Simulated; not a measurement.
Values are calculated unless marked as measured or tabulated.
All-electron atom: Rh in [Ar] 3d10 4s2 4p4 4d10 5s1 (not the ground configuration). Level of theory: Dirac Kohn-Sham, PBE, spin-unpolarised, spherical densities, point nucleus; open shells fill j = l - 1/2 first (a radial shooting solver on a logarithmic mesh with Libxc functionals).

Normalised radial functions P(r) = r R(r) (large component), r in bohr:

```
   r/bohr * 4s1/2, o 4p3/2 (the largest magnitude, 1.18, reaches the edge; | marks zero, & curves that meet)
   0.0024                             o *
 0.002817                             o *
 0.003279                             o  *
 0.003817                             o  *
 0.004444                             o  *
 0.005215                             o   *
 0.006071                             o   *
 0.007068                             o    *
 0.008228                             |o   *
 0.009656                             |o   *
  0.01124                             |o    *
  0.01309                             |o    *
  0.01523                             | o   *
  0.01788                             | o   *
  0.02081                             |  o *
  0.02423                             |  o *
  0.02821                             |   &
   0.0331                             |  * o
  0.03853                             |*    o
  0.04486                            *|      o
  0.05222                          *  |       o
  0.06129                       *     |        o
  0.07135                     *       |        o
  0.08306                    *        |        o
  0.09669                   *         |       o
   0.1135                    *        |     o
   0.1321                       *     |  o
   0.1538                           *o|
    0.179                        o    |  *
   0.2101                    o        |       *
   0.2446                 o           |            *
   0.2847               o             |              *
   0.3315                o            |             *
    0.389                    o        |        *
   0.4528                           o | *
   0.5272                     *       |    o
   0.6137            *                |            o
   0.7202     *                       |                   o
   0.8384  *                          |                       o
   0.9761   *                         |                        o
    1.136      *                      |                      o
    1.333            *                |                  o
    1.552                  *          |             o
    1.807                      *      |        o
    2.104                          *  |     o
    2.469                            *|  o
    2.874                            *|o
    3.346                             *o
    3.895                             &
    4.571                             &
    5.322                             &
    6.195                             &
    7.212                             &
    8.464                             &
    9.853                             &
    11.47                             &
    13.35                             &
    15.67                             &
    18.24                             &
```

4s1/2: eigenvalue -85.030 eV, 3 radial nodes at r = 0.0411, 0.165, 0.465 bohr, <r> = 0.974 bohr, 90 % of the charge inside 1.42 bohr. 4p3/2: eigenvalue -51.424 eV, 2 radial nodes at r = 0.149, 0.476 bohr, <r> = 1.08 bohr, 90 % of the charge inside 1.60 bohr.

The calculation behind this took 0.17 s of wall time on one thread (processor not recorded).
